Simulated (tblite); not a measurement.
C3H7NO2Si.
Atom-mapped SMILES: `[CH3:1]/[C:2]([CH:3]=[O:4])=[N:5]\[SiH2:6][OH:7]` (hydrogens: H8, H9, H10 on C1; H11 on C3; H12, H13 on Si6; H14 on O7)

Computed with GFN2-xTB (tblite), gas phase: L-BFGS steps from a force-field or distance-geometry start until the largest atomic force falls under 0.01 eV/Å.

Step 23: E = -620.5160 eV
```
atom  x, y, z in Å  |  force x, y, z in eV/Å
C1      0.3928   -1.6062    0.4483   -0.029  -0.019   0.015
C2      0.6360   -0.3691   -0.3534    0.002  -0.097  -0.038
C3      1.7283   -0.4429   -1.3782   -0.036   0.026   0.008
O4      2.3442   -1.4373   -1.6513   -0.010   0.022   0.047
N5     -0.0106    0.7096   -0.2852    0.031   0.065  -0.008
Si6    -1.3530    1.1584    0.7203    0.010  -0.006   0.005
O7     -1.8231    2.6322    0.2374    0.017  -0.035   0.008
H8     -0.5028   -2.1012    0.0763   -0.024  -0.003  -0.069
H9      1.2300   -2.2941    0.3655    0.022   0.025  -0.013
H10     0.2032   -1.3473    1.4859    0.051   0.027   0.054
H11     1.9094    0.5197   -1.8899   -0.026   0.001   0.014
H12    -0.9213    1.2274    2.1170   -0.013   0.015  -0.048
H13    -2.4763    0.2467    0.5238   -0.020   0.016   0.014
H14    -1.3576    3.1038   -0.4484    0.026  -0.036   0.011
```

Step 24: E = -620.5169 eV
```
atom  x, y, z in Å  |  force x, y, z in eV/Å
C1      0.3936   -1.6104    0.4475   -0.023  -0.016   0.013
C2      0.6328   -0.3708   -0.3523    0.011  -0.099  -0.031
C3      1.7264   -0.4430   -1.3760   -0.040   0.030   0.009
O4      2.3497   -1.4341   -1.6453   -0.024   0.044   0.051
N5     -0.0131    0.7085   -0.2829    0.052   0.025  -0.020
Si6    -1.3552    1.1601    0.7208    0.034  -0.004  -0.021
O7     -1.8203    2.6331    0.2344   -0.012  -0.001   0.009
H8     -0.5021   -2.1063    0.0756   -0.011   0.004  -0.050
H9      1.2337   -2.2950    0.3587    0.001   0.031  -0.010
H10     0.2095   -1.3552    1.4875    0.040   0.023   0.035
H11     1.8999    0.5204   -1.8888   -0.011  -0.005   0.000
H12    -0.9214    1.2328    2.1141   -0.005   0.012  -0.003
H13    -2.4790    0.2520    0.5242   -0.044  -0.005   0.013
H14    -1.3552    3.1074   -0.4495    0.035  -0.041   0.006
```

Step 25: E = -620.5178 eV
```
atom  x, y, z in Å  |  force x, y, z in eV/Å
C1      0.3937   -1.6143    0.4472   -0.014  -0.007   0.006
C2      0.6297   -0.3734   -0.3520    0.004  -0.057  -0.013
C3      1.7241   -0.4426   -1.3740   -0.032   0.019   0.006
O4      2.3542   -1.4306   -1.6391   -0.023   0.052   0.044
N5     -0.0139    0.7077   -0.2813    0.055  -0.022  -0.022
Si6    -1.3564    1.1612    0.7207    0.044  -0.007  -0.042
O7     -1.8180    2.6336    0.2320   -0.033   0.024   0.007
H8     -0.5018   -2.1106    0.0739    0.003   0.008  -0.021
H9      1.2369   -2.2952    0.3526   -0.020   0.028  -0.005
H10     0.2159   -1.3613    1.4895    0.023   0.013   0.004
H11     1.8913    0.5211   -1.8876    0.000  -0.004  -0.011
H12    -0.9217    1.2378    2.1115    0.003   0.009   0.034
H13    -2.4823    0.2566    0.5249   -0.050  -0.015   0.012
H14    -1.3525    3.1095   -0.4503    0.041  -0.042   0.001
```

Question: Estimate the geometry and energy of step 26. (The exact step hangs on the optimiser's Hessian estimate; all steps are aligned on step 25, rigid shifts and turns removed.)

Answer: E = -620.5184 eV, largest force 0.061 eV/Å
```
atom  x, y, z in Å  |  force x, y, z in eV/Å
C1      0.3935   -1.6176    0.4470   -0.004   0.003  -0.002
C2      0.6271   -0.3765   -0.3519   -0.006   0.001   0.006
C3      1.7215   -0.4417   -1.3722   -0.014   0.002  -0.001
O4      2.3575   -1.4270   -1.6333   -0.008   0.041   0.029
N5     -0.0136    0.7068   -0.2804    0.035  -0.048  -0.014
Si6    -1.3567    1.1621    0.7199    0.034  -0.010  -0.042
O7     -1.8167    2.6346    0.2301   -0.034   0.027   0.002
H8     -0.5016   -2.1140    0.0721    0.010   0.008   0.007
H9      1.2392   -2.2949    0.3476   -0.029   0.016  -0.002
H10     0.2216   -1.3662    1.4913    0.006   0.004  -0.023
H11     1.8844    0.5217   -1.8870    0.002   0.002  -0.018
H12    -0.9218    1.2419    2.1100    0.005   0.004   0.044
H13    -2.4857    0.2600    0.5256   -0.036  -0.010   0.013
H14    -1.3494    3.1104   -0.4509    0.041  -0.040   0.000
```

The energy changes by -0.0007 eV. The first-order estimate −F·Δx gives -0.0009 eV and the mean of the old and new forces, exact on a quadratic surface, -0.0006 eV. The step makes an angle of 72° with the force vector and moves no atom by more than 0.008 Å.

What follows is the cost of the whole relaxation. Time: 1.2 s. Hardware: an Arm Neoverse N1 with one thread (shared host).
